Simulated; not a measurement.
The numbers below are computed, except where a source is named.
Q: Coherent X-ray form factor from a spherical all-electron density. Level of theory: scalar-relativistic Kohn-Sham, TASK exchange with Perdew-Wang LDA correlation, spin-polarised, spherical densities, finite nucleus; meta-GGA in the generalised Kohn-Sham scheme; Fermi nuclear charge, rms radius of each element as measured or else 0.836 A^(1/3) + 0.57 fm (a radial shooting solver on a logarithmic mesh with Libxc functionals).

| sin(theta)/lambda (1/angstrom) | f0 (electrons) |
|---|---|
| 0.05 | 80.530 |
| 0.1 | 79.163 |
| 0.15 | 77.025 |
| 0.2 | 74.294 |
| 0.25 | 71.170 |
| 0.3 | 67.841 |
| 0.4 | 61.161 |
| 0.5 | 55.027 |
| 0.6 | 49.689 |
| 0.8 | 41.217 |
| 1 | 34.879 |
| 1.25 | 28.719 |
| 1.5 | 23.822 |
| 2 | 17.314 |

The species is in the configuration that NIST lists as its ground one. Which atom or ion scatters so?

A: The protactinium ion Pa10+, [Hg] 6p1. Extrapolating in s^2 from the first two rows gives f0(0) = 81.0, near the electron count 81; among species with that count, the fall with angle is slower the higher Z, and the table is that of Z = 91; from so few rows the species is fixed only to a neighbour or two.

Time and hardware: the calculation behind this took 0.45 s on one thread (processor not recorded).
